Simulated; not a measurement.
All-electron atom: the radium ion Ra3+ in [Kr] 4d10 4f14 5s2 5p5 5d10 6s2 6p6 (not the ground configuration).

Calculated with a radial shooting solver on a logarithmic mesh with Libxc functionals: scalar-relativistic Kohn-Sham, PBEsol, spin-polarised, spherical densities, finite nucleus; open shells are filled with parallel spins first (spin-orbit coupling, left out, can overturn this in heavy ions); Fermi nuclear charge, rms radius 5.7211 fm.

Energy parts (eV):
part                       energy
total                  -678908.31
kinetic                 783957.68
electron-nucleus      -1704105.15
Hartree                 252900.46
exchange-correlation    -11661.29

Orbitals (lengths in bohr, moments of r in powers of bohr; <r^-3> diverges for s and p1/2; r(90%) holds 90 % of the orbital's charge):
\begin{tabular}{lrrrrr}
orbital & occ. & eigenvalue (eV) & <r^2> & r(90%) & <r^-3> \\ \hline
1s up & 1 & -104123.1 & 0.0002965 & 0.0269 & - \\
1s down & 1 & -104122.9 & 0.0002965 & 0.0269 & - \\
2s up & 1 & -19167.74 & 0.004455 & 0.0955 & - \\
2s down & 1 & -19167.61 & 0.004455 & 0.0955 & - \\
2p up & 3 & -16167.79 & 0.003897 & 0.0922 & 39390 \\
2p down & 3 & -16167.61 & 0.003897 & 0.0922 & 39390 \\
3s up & 1 & -4781.567 & 0.02855 & 0.232 & - \\
3s down & 1 & -4781.418 & 0.02855 & 0.232 & - \\
3p up & 3 & -3938.305 & 0.03013 & 0.241 & 9389 \\
3p down & 3 & -3938.141 & 0.03013 & 0.241 & 9389 \\
3d up & 5 & -3153.529 & 0.02502 & 0.226 & 1084 \\
3d down & 5 & -3153.368 & 0.02502 & 0.226 & 1084 \\
4s up & 1 & -1199.287 & 0.1335 & 0.492 & - \\
4s down & 1 & -1199.041 & 0.1335 & 0.492 & - \\
4p up & 3 & -923.1445 & 0.1544 & 0.533 & 2408 \\
4p down & 3 & -922.8873 & 0.1543 & 0.533 & 2408 \\
4d up & 5 & -627.4914 & 0.1699 & 0.569 & 250.7 \\
4d down & 5 & -627.2016 & 0.1698 & 0.569 & 250.8 \\
4f up & 7 & -307.8679 & 0.1767 & 0.605 & 54.42 \\
4f down & 7 & -307.5379 & 0.1764 & 0.604 & 54.47 \\
5s up & 1 & -275.8896 & 0.5927 & 1.03 & - \\
5s down & 1 & -274.7670 & 0.5929 & 1.03 & - \\
5p up & 3 & -192.4878 & 0.7522 & 1.17 & 538.7 \\
5p down & 2 & -191.3851 & 0.7537 & 1.17 & 538.0 \\
5d up & 5 & -100.5573 & 1.082 & 1.42 & 44.49 \\
5d down & 5 & -99.6505 & 1.088 & 1.43 & 44.19 \\
6s up & 1 & -61.2445 & 2.889 & 2.28 & - \\
6s down & 1 & -61.0752 & 2.899 & 2.28 & - \\
6p up & 3 & -40.9367 & 4.204 & 2.77 & 90.70 \\
6p down & 3 & -40.8393 & 4.220 & 2.77 & 90.42 \\
\end{tabular}

The highest occupied level is 6p down at -40.839 eV. The electron density at the nucleus is 4.842e+06 e/bohr^3 (large components only). Spin moment in Bohr magnetons: 1. The spin density at the nucleus is -0.706 e/bohr^3 (1s -5.886, 2s 1.563, 3s 1.920, 4s 1.321, 5s -4.488, 6s 4.865). Summed over all electrons, <r^2> = 52.75 bohr^2, which gives a Langevin (diamagnetic) susceptibility term of -41.8 x 10^-6 cm^3/mol. The density falls to 0.001 e/bohr^3 at r = 3.71 bohr.

Cost: the run behind this took 0.22 s of wall time on one thread (processor not recorded).
